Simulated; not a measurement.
The numbers below are computed, except where a source is named.
Species: Hs15.25+. Configuration: [Xe] 4f14 5d10 5f7 6s(up 1, down 0.75) 6p6 (fractional occupations, a model configuration).

Code: a radial shooting solver on a logarithmic mesh with Libxc functionals. Model: non-relativistic Kohn-Sham, PBE, spin-polarised, spherical densities, point nucleus; open shells are filled with parallel spins first (spin-orbit coupling, left out, can overturn this in heavy ions); relativity is left out, which matters for an element this heavy.

Energy parts (eV):
| part | energy |
|---|---|
| total | -1019791.15 |
| kinetic | 1019635.45 |
| electron-nucleus | -2388223.12 |
| Hartree | 363826.39 |
| exchange-correlation | -15029.86 |

Orbitals (lengths in bohr, moments of r in powers of bohr):
orbital  occ.  eigenvalue (eV)      <r>
1s up       1        -140482.3  0.01399
1s down     1        -140482.3  0.01399
2s up       1        -25449.96  0.05819
2s down     1        -25449.67  0.05819
2p up       3        -24762.94  0.04898
2p down     3        -24762.76  0.04898
3s up       1        -7014.600   0.1431
3s down     1        -7011.825   0.1431
3p up       3        -6666.775   0.1352
3p down     3        -6664.198   0.1352
3d up       5        -6016.569   0.1164
3d down     5        -6014.623   0.1164
4s up       1        -2167.923   0.2967
4s down     1        -2166.785   0.2965
4p up       3        -1998.294   0.2938
4p down     3        -1997.106   0.2936
4d up       5        -1679.858   0.2852
4d down     5        -1678.503   0.2850
4f up       7        -1232.963   0.2637
4f down     7        -1230.881   0.2637
5s up       1        -746.4321   0.5762
5s down     1        -739.1195   0.5758
5p up       3        -672.4145   0.5890
5p down     3        -665.0707   0.5887
5d up       5        -537.8772   0.6181
5d down     5        -530.5324   0.6183
5f up       7        -364.8961   0.6822
5f down     0        -357.7945   0.6848
6s up       1        -321.7060    1.081
6s down  0.75        -318.5482    1.089
6p up       3        -292.1418    1.129
6p down     3        -289.3695    1.137

The highest occupied level is 6p down at -289.37 eV. The configuration is held as typed, so some empty levels lie below it. Virial ratio -V/T = 2.00015. Summed over all electrons, <r^2> = 25.08 bohr^2, which gives a Langevin (diamagnetic) susceptibility term of -19.9 x 10^-6 cm^3/mol. The spin density at the nucleus is 67.00 e/bohr^3 (1s 0.12, 2s -1.42, 3s -1.98, 4s -1.96, 5s -2.65, 6s 74.89). The electron density at the nucleus is 9.143e+05 e/bohr^3.

The calculation behind this took 0.25 s of wall time on one thread (processor not recorded).
